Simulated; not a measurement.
Task: Po II, configuration [Hg] 6p3 (the NIST ground configuration). Method: non-relativistic Kohn-Sham, Slater X-alpha with alpha = 0.755, spin-polarised, spherical densities, point nucleus; open shells are filled with parallel spins first (spin-orbit coupling, left out, can overturn this in heavy ions); relativity is left out, which matters for an element this heavy; computed with a radial shooting solver on a logarithmic mesh with Libxc functionals. Some entries of the table are withheld. Estimate them.

| orbital | occ. | eigenvalue (hartree) | <1/r> (bohr^-1) |
|---|---|---|---|
| 1s up | 1 | -3054.863 | 83.43 |
| 1s down | 1 | -3054.861 | 83.43 |
| 2s up | 1 | -518.7292 | 19.71 |
| 2s down | 1 | -518.7284 | 19.71 |
| 2p up | 3 | -500.3350 | 19.75 |
| 2p down | 3 | -500.3335 | 19.75 |
| 3s up | 1 | -125.5244 | 7.687 |
| 3s down | 1 | -125.5232 | 7.687 |
| 3p up | 3 | -116.6634 | 7.649 |
| 3p down | 3 | -116.6620 | 7.649 |
| 3d up | 5 | -100.0451 | 7.591 |
| 3d down | 5 | -100.0438 | 7.591 |
| 4s up | 1 | -28.90720 | 3.408 |
| 4s down | 1 | -28.90490 | 3.409 |
| 4p up | 3 | -24.96532 | 3.327 |
| 4p down | 3 | -24.96289 | 3.327 |
| 4d up | 5 | -17.64721 | 3.160 |
| 4d down | 5 | -17.64469 | 3.160 |
| 4f up | 7 | -7.65321 | 2.871 |
| 4f down | 7 | -7.65055 | 2.871 |
| 5s up | 1 | -5.37808 | 1.490 |
| 5s down | 1 | -5.37123 | 1.490 |
| 5p up | 3 | (1) | 1.388 |
| 5p down | 3 | (2) | 1.390 |
| 5d up | 5 | (3) | 1.138 |
| 5d down | 5 | (4) | 1.146 |
| 6s up | 1 | -0.80811 | 0.5634 |
| 6s down | 1 | -0.70654 | 0.5754 |
| 6p up | 3 | -0.51339 | 0.4751 |
| 6p down | 0 | -0.40389 | 0.4765 |

Result: 
(1) 5p up eigenvalue (hartree): -4.00179
(2) 5p down eigenvalue (hartree): -3.99353
(3) 5d up eigenvalue (hartree): -1.72197
(4) 5d down eigenvalue (hartree): -1.70384

Timing: the run behind this needed 0.31 s (wall time) on one thread (processor not recorded).
